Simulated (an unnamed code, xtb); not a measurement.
## Relaxing a trial structure of CH3FGa2Si

The starting geometry of this gas-phase singlet was built from a drawn formula by distance geometry; its bonds are those of `[F][Ga]1[SiH]=[CH][GaH]1`.

```xyz
8

C    -1.6268   -0.8924   -1.7032
F    -5.4318    1.9605   -0.2000
Ga   -3.9028    0.7671   -0.7027
Ga   -2.3707   -0.7254    0.1604
Si   -2.6697    0.1281   -2.4563
H    -2.7688    0.5070   -3.9033
H    -0.7720   -1.5272   -1.9374
H    -2.3723   -1.9156    1.2832
```

Predict what it relaxes into with r2SCAN-D4/def2-SVP.

It keeps its bonds, and is `[F][Ga]1[SiH]=[CH][GaH]1`. Distances that change by over a tenth: F2–Ga3 (2.00 → 1.76 Å).

The energy falls by 1.37 eV over 9 steps:

```
step  E − E(last) (eV)
   1             1.365
   2             0.271
   3             0.110
   4             0.103
   5             0.065
   6             0.053
   7             0.002
   8             0.000
   9             0.000
```

Final geometry (Å):

```xyz
8

C    -1.8041   -0.9061   -1.6404
F    -5.3473    1.9266   -0.2966
Ga   -4.0432    0.7756   -0.5493
Ga   -2.4704   -0.9609    0.1752
Si   -2.7489    0.2846   -2.5362
H    -2.4446    0.5123   -3.9933
H    -0.9830   -1.5188   -2.0376
H    -2.0734   -1.8112    1.4191
```

From the same start GFN2-xTB ends elsewhere, differing in Ga3–Si5 (2.92 against 2.42 Å here).

No frequencies were run, so the end isn't proven a minimum. Run with the unnamed code, 39 s on 2 threads of Intel(R) Xeon(R) Platinum 8488C (Sapphire Rapids) (shared host).
